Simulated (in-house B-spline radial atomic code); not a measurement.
Radial electron density of Am+, [Xe] 4f14 5d9 5f7 6s2 6p6 7s1 9g1. Level of theory: Dirac-Hartree-Fock, average of configuration, Fermi nucleus of rms radius 5.9048 fm; calculated with an all-electron radial atomic-structure program (B-spline basis).

Columns: r (bohr), 4πr²n(r) (electrons per bohr), bar.

```
0.000282    4.736 #
0.000378    7.269 ##
0.000506    10.98 ###
0.000678    16.39 ####
0.000908    24.07 ######
 0.00122    34.91 ########
 0.00163    49.18 ############
 0.00218     67.5 ################
 0.00292    89.48 #####################
 0.00391    113.1 ###########################
 0.00524    134.5 ################################
 0.00702    147.9 ###################################
 0.00941    148.9 ###################################
  0.0126    139.2 #################################
  0.0169    130.9 ###############################
  0.0226    140.7 #################################
  0.0303    168.9 ########################################
  0.0406    185.4 ############################################
  0.0543    166.7 ########################################
  0.0728      150 ####################################
  0.0975    173.6 #########################################
   0.131    171.1 #########################################
   0.175    121.5 #############################
   0.234      123 #############################
   0.314    125.1 ##############################
    0.42    70.11 #################
   0.563     44.2 ##########
   0.754    36.97 #########
    1.01    22.56 #####
    1.35    13.82 ###
    1.81    7.077 ##
    2.43     2.32 #
    3.25   0.7048 
    4.36   0.2353 
    5.84  0.04478 
    7.82   0.0109 
    10.5 0.003604 
      14 0.003458 
    18.8 0.005822 
    25.2  0.01004 
    33.7 0.0001774 
    45.2 0.009397 
    60.5  0.03092 
      81 0.007709 
     109 2.261e-05 
     145 9.022e-10 
     195 4.187e-14
```

On this grid the curve has 6 maxima, near 0.00941, 0.0406, 0.0975, 0.314, 25.2, 60.5 bohr.

The 9g7/2 radial function P(r) = rR(r), positive near the nucleus, with its small component Q(r) (sign convention: Q ≈ (P' + κP/r)/2c):

```csv
r (bohr),P,Q
0.754,0.0002138,6.246e-06
1.35,0.0008125,1.463e-05
2.43,0.004901,5.389e-05
4.36,0.03138,0.0001789
7.82,0.0937,0.0001924
14,-0.05879,-0.000168
25.2,0.1002,0.0001134
45.2,-0.09695,3.007e-05
81,0.08781,-8.636e-06
```

Cost: the calculation behind this took 10 s on one thread (processor not recorded).
